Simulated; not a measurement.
Mulliken charges of CH6BFGe (`FB[CH2][GeH3]`) from PBE/def2-TZVPP (PBE0-D4/def2-TZVP geometry).

```tsv
atom	x (Å)	y (Å)	z (Å)	charge (e)
F1	-1.317	0.118	2.066	-0.201
B2	-1.332	0.284	0.746	0.177
C3	-0.083	0.824	0.026	-0.260
Ge4	1.011	-0.710	-0.578	0.092
H5	-2.335	-0.053	0.179	-0.035
H6	0.565	1.426	0.667	0.116
H7	-0.329	1.372	-0.886	0.120
H8	0.193	-1.608	-1.520	-0.005
H9	2.237	-0.170	-1.330	-0.003
H10	1.474	-1.535	0.634	-0.001
```

Task: By hand: the dipole of these point charges (1 e Å = 4.8032 D).

Result: Σ q r = (0.242, 0.089, -0.367) e Å, of length 0.449 e Å = 2.16 D.

Task: How does the dipole of the full density compare? (An estimate is asked.)

Result: The calculation gave: (0.144, 0.125, -0.221) e Å, 1.40 D; the point charges give 1.54 times that, at 14° from its direction.

Point charges leave out the atoms' own dipoles, such as those of lone pairs, and Mulliken's split depends on the basis, so the two needn't agree.

Wall-clock times of runs on this molecule (10 atoms): PBE0-D4/def2-TZVPP single point, 3.7 s; PBE0-D4/def2-TZVP relaxation, 51 s; PBE0-D4/def2-TZVP vibrational analysis, 2.4 min. They ran on 4 threads of virtual AMD Turin. The hosts were shared, so the times are rough. The program was a development build.
